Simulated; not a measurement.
phosphorus nitride (NP), singlet, geometry from GFN2-xTB.

The input:
Input:
```yaml
crystal:
  periodic: [false, false, false]
  atoms:
    - {symbol: N, position_ang: [-0.00000000, -0.00000000, -0.99436149]}
    - {symbol: P, position_ang: [0.00000000, 0.00000000, 0.46403536]}
basis:
  gaussian:
    orbitals: cc-pVDZ
magnetization: {spin_polarized: false}
correlation: {method: bccd_t}
```

Question: What does this run give for the number of basis functions, coupled-cluster correlation energy (without the perturbative part), total energy, MP2 correlation energy?

Answer: 
- number of basis functions = 32
- coupled-cluster correlation energy (without the perturbative part) = -0.2871 Eh
- total energy = -395.4478 Eh
- MP2 correlation energy = -0.2844 Eh
